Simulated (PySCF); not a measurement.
Isomers of C7H13N2P, one GFN2-xTB conformer each. Single-point energies are computed at PBE0/pcSseg-1 (PySCF, gas phase, no added dispersion term), electronic only.

**Question.** Rank them by PBE0/pcSseg-1 energy, lowest first (kJ/mol).
A. `Cc1nn(C(C)(C)C)cp1`
B. `[CH3:1][CH2:2][n:3]1[cH:4][p:5][c:6]([N:7]([CH3:8])[CH3:9])[cH:10]1` with C1–C2–N3–C4 89°
C. `[CH3:1][CH2:2][CH2:3][CH2:4][n:5]1[cH:6][p:7][c:8]([CH3:9])[n:10]1` with C1–C2–C3–C4 179°, C2–C3–C4–N5 65°, C3–C4–N5–C6 -99°
D. `CC1=NNC(C(C)(C)C)=P1`
E. `[CH3:1][c:2]1[p:3][cH:4][n:5][n:6]1[CH2:7][CH:8]([CH3:9])[CH3:10]` with N5–N6–C7–C8 -94°, N6–C7–C8–C9 62°
F. `[CH3:1][C:2]([CH3:3])([CH3:4])[CH2:5][n:6]1[cH:7][p:8][cH:9][n:10]1` with C2–C5–N6–C7 93°

**Answer.** D (0.0), A (8.6), C (12.4), E (13.9), F (22.2), B (46.5).

As drawn, the lowest has an N–N linkage, an N–H bond and a quaternary carbon, which the highest lacks. Neighbours about 10 kJ/mol apart or less (Cc1n[nH]c(C(C)(C)C)p1 and Cc1nn(C(C)(C)C)cp1; Cc1nn(C(C)(C)C)cp1 and CCCCn1cpc(C)n1; CCCCn1cpc(C)n1 and Cc1pcnn1CC(C)C; Cc1pcnn1CC(C)C and CC(C)(C)Cn1cpcn1) can change places with a better method, another conformer or zero-point energy. GFN2-xTB itself gives, in the same order: 16.7, 0.0, 16.3, 9.4, 14.8, 8.6. GFN2-xTB puts Cc1nn(C(C)(C)C)cp1 lowest instead; measured from each level's own lowest isomer, the values differ by up to 37.9 kJ/mol (CCn1cpc(N(C)C)c1: 8.6 against 46.5).

**Question.** Which frontier levels, dipoles and rotational constants go with these structures?

**Answer.** 
| SMILES | HOMO (eV, PBE0/pcSseg-1) | LUMO (eV) | dipole (D) | A, B, C (MHz) |
| --- | --- | --- | --- | --- |
| Cc1n[nH]c(C(C)(C)C)p1 | -6.58 | -0.30 | 2.55 | 2416, 762.8, 666.5 |
| Cc1nn(C(C)(C)C)cp1 | -6.57 | -0.34 | 2.71 | 2109, 808.8, 673.9 |
| CCCCn1cpc(C)n1 | -6.58 | -0.38 | 2.52 | 2017, 615.4, 590.8 |
| Cc1pcnn1CC(C)C | -6.61 | -0.28 | 3.26 | 2200, 746.0, 624.0 |
| CC(C)(C)Cn1cpcn1 | -6.84 | -0.46 | 2.88 | 2662, 682.0, 635.4 |
| CCn1cpc(N(C)C)c1 | -5.22 | 0.09 | 3.34 | 2118, 740.4, 582.1 |

**Question.** As an exercise, what shares would exp(−E/RT) give at 1000 K from these electronic energies alone (no entropy, no degeneracies)?

**Answer.** RT = 8.314 kJ/mol: Cc1n[nH]c(C(C)(C)C)p1 54.2 %, Cc1nn(C(C)(C)C)cp1 19.3 %, CCCCn1cpc(C)n1 12.3 %, Cc1pcnn1CC(C)C 10.2 %, CC(C)(C)Cn1cpcn1 3.8 %, CCn1cpc(N(C)C)c1 0.2 %.

Timing: 6 timed runs behind this (PBE0/pcSseg-1 NMR shielding; inputs of 23 atoms) took 46 s to 1.7 min of wall time each (median 67 s), on one thread of various Arm Neoverse processors (where recorded). Some hosts were shared, so the times are rough.
